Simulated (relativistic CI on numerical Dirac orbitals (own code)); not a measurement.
Calculated at this level of theory: Dirac-Coulomb-Breit CI, KLI orbitals optimised for each configuration, model QED, unscaled Slater integrals (own radial code, finite nucleus).

Configurations in the expansion (outside the closed core [Ar] 3d10): 4s²4p⁵, 4s²4p⁴4d, 4s4p⁶, 4s²4p⁴4f, 4s4p⁵4d, 4s4p⁵4f, 4s²4p³4d4f, 4s4p⁴4d², 4p⁶4d, 4p⁶4f, 4s²4p⁴5s, 4s4p⁴4f², 4s²4p³4f5s, 4s²4p⁴5p, 4p⁵4d4f, 4s4p⁴4d5s, 4p⁶5s, 4s²4p⁴5d, 4s4p⁵5s, 4s²4p⁴5f, 4s²4p⁴5g, 4s4p⁵5p, 4s²4p⁴6s, 4p⁵4f5s, 4s4p⁵5d, 4s²4p⁴6p, 4s4p⁴5s², 4s²4p³4d², 4s²4p²4d³, 4s²4p²4d²4f, 4s4p³4d³, 4s4p³4d²4f, 4s²4p²4d²5s, 4p⁵4d², 4p⁴4d³, 4p⁴4d²4f, 4p⁴4d²5s, 4s²4p³5s², 4s²4p²4d5s², 4s²4p²4f5s², 4s4p³4d5s², 4s4p³4f5s², 4p⁵4d5s, 4p⁴4d4f5s, 4p⁴4d5s². Double excitations out of closed p, d and f shells are left out; levels of such configurations are missing from the list, as are those of other unlisted configurations, and high levels can miss mixing partners. These lack a partner that the ground configuration has and come out too high: 4s²4p⁴5p, 4s²4p⁴5d, 4s4p⁵5s, 4s²4p⁴5f, 4s²4p⁴5g.

At this charge energies of transitions that change n are usually good to better than 1 %, and those within a shell (Δn = 0) to a few per cent.

Outline of the computed level scheme of Mc LXXXI. Lowest level of each configuration: 4s²4p⁵ ²P°3/2 at 0.000 eV; 4s²4p⁴4d ²D3/2 at 305.877 eV; 4s²4p³4d² ⁴F°3/2 at 624.129 eV; 4s²4p⁴4f ²F°5/2 at 861.870 eV; 4s²4p²4d³ ⁴F3/2 at 952.854 eV.

Some strong electric-dipole decays among the lowest 45 levels: 4s²4p⁴4f ²G°9/2 → 4s²4p⁴4d ²F7/2 (7.4e+12 s⁻¹); 4s²4p⁴4d ²D5/2 → 4s²4p⁵ ²P°3/2 (5.8e+12 s⁻¹); 4s²4p⁴4f ⁴F°7/2 → 4s²4p⁴4d ⁴D5/2 (5.0e+12 s⁻¹); 4s²4p⁴4f ²F°5/2 → 4s²4p⁴4d ²D3/2 (4.7e+12 s⁻¹); 4s²4p⁴4d ²P3/2 → 4s²4p⁵ ²P°3/2 (4.0e+12 s⁻¹); 4s²4p⁴4f ²F°5/2 → 4s²4p⁴4d ²D3/2 (2.9e+12 s⁻¹); 4s²4p⁴4f ⁴D°3/2 → 4s²4p⁴4d ⁴P1/2 (2.5e+12 s⁻¹); 4s²4p³4d² ²P°3/2 → 4s²4p⁴4d ²D3/2 (2.4e+12 s⁻¹).

LS names give the leading component of a level, which can be under half, so a name can repeat, a term be missing and a line seem to break the LS rules.

Cost: the calculation behind this took 17 s (wall time) on one thread of Arm Neoverse V2. The host was shared with other jobs, which can slow a run.
